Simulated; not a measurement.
Consider the redistribution: `C[SiH2]C=C(F)F` + `[AlH2][S][SiH3]` → `C[SiH2]S[SiH3]` + `FC(F)=[CH][AlH2]`.

Gas-phase electronic energies from the program, PBE0-D4/def2-TZVP geometries. CBS: MP2 limit from def2 TZ/QZ plus the TZ coupled-cluster correction, frozen cores. Functionals use def2-TZVPP. B3LYP here is the variant with VWN-RPA as its local correlation; programs differ in this. Each species was taken in one conformer, which may not be the lowest.

```tsv
level	ΔE (kcal/mol)	difference from CCSD(T)/CBS
PBE-D4	8.8	-1.0
r2SCAN-D4	9.2	-0.6
PBE0-D4	9.1	-0.7
B3LYP-D4	9.0	-0.8
ωB97X-V	9.4	-0.4
ωB97M-V	9.3	-0.5
B2PLYP	9.4	-0.4
PBE	8.9	-0.9
r2SCAN	9.2	-0.6
PBE0	9.3	-0.5
B3LYP	9.3	-0.5
HF/def2-TZVPP	9.9	0.1
MP2/def2-TZVPP	9.3	-0.5
SCS-MP2/def2-TZVPP	9.5	-0.3
CCSD/def2-TZVPP	10.0	0.2
CCSD(T)/def2-TZVPP	9.9	0.1
HF/def2-QZVPP	9.8	0.0
MP2/def2-QZVPP	9.3	-0.5
SCS-MP2/def2-QZVPP	9.5	-0.3
HF/CBS(def2)	9.8	0.0
MP2/CBS(def2)	9.3	-0.5
CCSD/CBS(def2)	9.9	0.1
CCSD(T)/CBS	9.8	0
```

Largest T1 diagnostic among the species: 0.012.

CCSD(T)/CBS has its own doubt, a few kJ/mol and more with outer-core shells, so smaller differences from it don't rank the levels.

Wall-clock times of runs on species here (8 to 12 atoms): PBE-D4/def2-TZVPP single point (4 runs), 1 to 4.8 s each; CCSD(T)/def2-TZVPP single point (4 runs), 20 s to 9.4 min each. They ran on 2 to 4 threads of various AMD EPYC, Arm Neoverse and Intel Xeon processors. The hosts were shared with other jobs. The program was a development build.
